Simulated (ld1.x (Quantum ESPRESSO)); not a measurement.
# Sn (Z = 50): excitation energies, all-electron against PAW

- Element: tin (Sn)
- Generator: ld1.x (Quantum ESPRESSO) 7.5
- Type: PAW
- Functional: PBEsol
- Relativity: scalar-relativistic
- Frozen core: [Ar] 3d10
- Valence charge: 22
- Reference configuration: 4s2 4p6 4d10 5s2 5p2
- Partial waves: 4s (bound): rcut 1.05, rcutus 1.35 bohr; 5s (bound): rcut 1.05, rcutus 1.35 bohr; 4p (bound): rcut 1.15, rcutus 1.50 bohr; 5p (bound): rcut 1.15, rcutus 1.50 bohr; 4d (bound): rcut 0.90, rcutus 1.10 bohr; 4d channel at -1.45 Ry: rcut 0.90, rcutus 1.10 bohr
- Local potential: all-electron potential smoothed inside 1.25 bohr (lloc = -1)
- Core correction: Bessel-smoothed model core inside 0.80 bohr
- Augmentation charge: BESSEL, radius 0.90 bohr

Energies are relative to the spin-unpolarised reference configuration 4s2 4p6 4d10 5s2 5p2; without spin polarisation the order of configurations can differ from experiment.

Its overlap operator is not positive definite in a basis up to 400 Ry (lowest eigenvalue p -0.18), so the file is unfit for use: the generalised eigenproblem breaks down once the basis is large enough, and its test numbers describe a broken file.

| valence configuration | charge | ΔE all-electron (eV) | error AE − PS (meV) |
| --- | --- | --- | --- |
| 4s2 4p6 4d10 5s2 5p1 | +1 | 6.898 | -0.2 |
| 4s2 4p6 4d10 5s2 5p0 | +2 | 20.869 | +2.4 |
| 4s2 4p6 4d10 5s1 5p0 | +3 | 51.884 | -6.4 |
| 4s2 4p6 4d10 5s0 5p4 | 0 | 14.247 | +11 |
| 4s2 4p6 4d10 5s0 5p0 | +4 | 92.928 | -16 |
| 4s2 4p6 4d10 5s2 5p2.3 | -0.3 | -0.852 | +0.1 |
| 4s2 4p6 4d10 5s1 5p3 | 0 | 7.008 | +2.3 |

The ghost test of this file was not conclusive.

Time and hardware: the run behind this took 1.7 s on one thread (processor not recorded).
